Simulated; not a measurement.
Ac3+, 86 electrons, occupied as [Rn]. Method: scalar-relativistic Kohn-Sham, PBEsol, spin-polarised, spherical densities, finite nucleus; Fermi nuclear charge, rms radius 5.6697 fm; computed with a radial shooting solver on a logarithmic mesh with Libxc functionals.

Unscreened Slater integrals over Kohn-Sham orbitals (cm^-1). They are taken over the spin-up orbitals.

F0(6p,6p): 102820
F2(6p,6p): 56579
F0(6p,6s): 111530
G1(6p,6s): 70411
F0(6p,5d): 124870
F2(6p,5d): 42237
G1(6p,5d): 13276
G3(6p,5d): 12467
F0(6p,5p): 127810
F2(6p,5p): 35727
G0(6p,5p): 6189.7
G2(6p,5p): 8521.0
F0(6s,6s): 124210
F0(6s,5d): 145950
G2(6s,5d): 26437
F0(6s,5p): 150520
G1(6s,5p): 13051
F0(5d,5d): 205560
F2(5d,5d): 109000
F4(5d,5d): 74021
F0(5d,5p): 222250
F2(5d,5p): 115740
G1(5d,5p): 143760
G3(5d,5p): 90499
F0(5p,5p): 244890
F2(5p,5p): 132300

Run time: the calculation behind this took 0.29 s (wall time) on one thread (processor not recorded).
